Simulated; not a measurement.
A geometry optimisation was started from the structure below. C2H8OSi, drawn as CO[SiH2]C.

```xyz
12

O      0.6106     0.9264     0.2737
Si    -0.2804    -0.4965    -0.1469
C     -2.1077    -0.1365    -0.0297
C      1.9828     0.6373     0.1801
H      0.0546    -1.5890     0.7795
H      0.0424    -0.9004    -1.5241
H     -2.6814    -1.0470    -0.2988
H     -2.3588     0.1661     1.0076
H     -2.3679     0.6850    -0.7283
H      2.2722     0.3648    -0.8602
H      2.2815    -0.1605     0.8973
H      2.5520     1.5503     0.4500
```
Charge 0, spin multiplicity 1.

Method: PBE0/def2-TZVP, restricted.

After 7 energy evaluations the energy has fallen by 4.67 kcal/mol and the intended bonds are there. The end point (Cs): minimum.

Final geometry:
Bond lengths (Å): O1–Si2 1.646, O1–C4 1.407, Si2–C3 1.856, Si2–H5 1.493, Si2–H6 1.493, C3–H7 1.093, C3–H8 1.092, C3–H9 1.092, C4–H10 1.097, C4–H11 1.097, C4–H12 1.092; angles (°): Si2–O1–C4 122.7, O1–Si2–C3 107.6, O1–Si2–H5 109.8, O1–Si2–H6 109.8, C3–Si2–H5 111.2, C3–Si2–H6 111.2, H5–Si2–H6 107.2, Si2–C3–H7 110.3, Si2–C3–H8 110.8, Si2–C3–H9 110.8, H7–C3–H8 108.2, H7–C3–H9 108.2, H8–C3–H9 108.4, O1–C4–H10 111.6, O1–C4–H11 111.6, O1–C4–H12 108.4, H10–C4–H11 108.4, H10–C4–H12 108.4, H11–C4–H12 108.4.

Another start of this set ends 22.6 kcal/mol lower at this level (C[SiH](C)O; Cs). Bonds are judged by distance (1.2 times the sum of covalent radii, 1.32 for bridging hydrogen, 1.5 where pieces are held stiffly; atoms across a flat four-ring of two O, N, S or halogen bridges, and doubly bridged s-block atoms, are not joined).
